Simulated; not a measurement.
Consider the ligand exchange at the Si–C bond: `CC(N)[SiH2]N` + CH₃NH₂ → `CN[SiH2]N` + `CCN`.

Gas-phase electronic energies from the program, PBE0-D4/def2-TZVP geometries. CCSD(T)/CBS adds triple-zeta CCSD(T) − MP2 to the extrapolated MP2 energy (def2 sets, frozen cores). DFT in def2-TZVPP. B3LYP here is the variant with VWN-RPA as its local correlation; programs differ in this. Each species was taken in one conformer, which may not be the lowest.

`CC(N)[SiH2]N`:

Z-matrix (Å, degrees):
```
C
C 1 1.518
H 1 1.093 2 111.4
H 1 1.093 2 110.8 3 120.7
H 1 1.096 2 111.0 3 -119.6
N 2 1.464 1 109.9 3 -178.2
Si 2 1.887 1 111.4 3 -61.3
H 2 1.103 1 108.2 3 58.2
H 6 1.014 2 110.8 1 -55.1
H 6 1.013 2 110.1 1 -173.7
N 7 1.726 2 109.8 1 -162.0
H 7 1.491 2 110.8 1 80.5
H 7 1.493 2 107.4 1 -38.6
H 11 1.006 7 119.1 2 -136.3
H 11 1.008 7 119.4 2 82.7
```

CH₃NH₂:

Z-matrix (Å, degrees):
```
C
N 1 1.453
H 1 1.092 2 109.4
H 1 1.100 2 115.4 3 -121.6
H 1 1.092 2 109.4 3 116.8
H 2 1.012 1 110.6 3 62.6
H 2 1.012 1 110.6 3 -179.3
```

`CN[SiH2]N`:

Cartesian coordinates in Å:
```
C -1.609 0.861 0.637
N -0.692 0.216 -0.274
Si 0.731 -0.618 0.176
N 1.821 -0.567 -1.142
H -2.003 1.790 0.213
H -1.081 1.124 1.557
H -2.462 0.231 0.919
H -1.088 0.010 -1.177
H 0.610 -2.079 0.467
H 1.148 0.058 1.441
H 2.453 -1.331 -1.310
H 2.171 0.303 -1.508
```

`CCN`:

Cartesian coordinates in Å:
```
C -0.838 -0.345 -0.574
C 0.417 -0.413 0.283
N 0.984 0.866 0.677
H -1.204 -1.344 -0.830
H -0.644 0.189 -1.509
H -1.641 0.182 -0.050
H 1.194 -0.974 -0.247
H 0.208 -0.981 1.195
H 0.303 1.407 1.198
H 1.220 1.413 -0.143
```

Problem. Is it downhill or uphill in electronic energy at CCSD(T)/CBS, and by how much? (Best estimate.)

Solution. The program gave: Downhill: ΔE = -74.1 kJ/mol.

Problem. What do these levels give: r2SCAN-D4, PBE0-D4, B3LYP-D4, B2PLYP, PBE, r2SCAN, B3LYP, HF/def2-TZVPP, CCSD/def2-TZVPP, CCSD(T)/def2-TZVPP, SCS-MP2/def2-QZVPP, HF/CBS(def2)? (Estimate.)

Solution. Computed: r2SCAN-D4 -74.9, PBE0-D4 -71.3, B3LYP-D4 -75.7, B2PLYP -79.3, PBE -71.5, r2SCAN -76.0, B3LYP -81.2, HF/def2-TZVPP -90.5, CCSD/def2-TZVPP -76.2, CCSD(T)/def2-TZVPP -73.7, SCS-MP2/def2-QZVPP -78.0, HF/CBS(def2) -91.7 kJ/mol.

Largest T1 diagnostic among the species: 0.010.

The D4 term adds +5.5 kJ/mol with B3LYP and +3.1 kJ/mol with PBE0; it sums over pairs of atoms, weighted by their polarisabilities, and B3LYP, whose exchange is more repulsive, gets the larger term. In def2-TZVPP, CCSD(T) changes the Hartree–Fock value by +16.8 kJ/mol (the triples alone add +2.4 kJ/mol) and MP2 changes it by +15.8 kJ/mol.

Wall times of runs on species here (7 to 15 atoms): PBE0-D4/def2-TZVPP single point (4 runs), 1.1 to 3.2 s each; B3LYP-D4/def2-TZVPP single point (4 runs), 1.5 to 5.5 s each; r2SCAN-D4/def2-TZVPP single point (4 runs), 2 to 5.5 s each; PBE0-D4/def2-TZVP relaxation (4 runs), 4.4 to 36 s each; CCSD(T)/def2-TZVPP single point (4 runs), 7 s to 12 min each; PBE0-D4/def2-TZVP vibrational analysis (3 runs), 25 to 99 s each. They ran on 2 to 4 threads of AMD EPYC 7B13 or Arm Neoverse V2 (where recorded). Some hosts were shared, so the times are rough. The program was a development build.
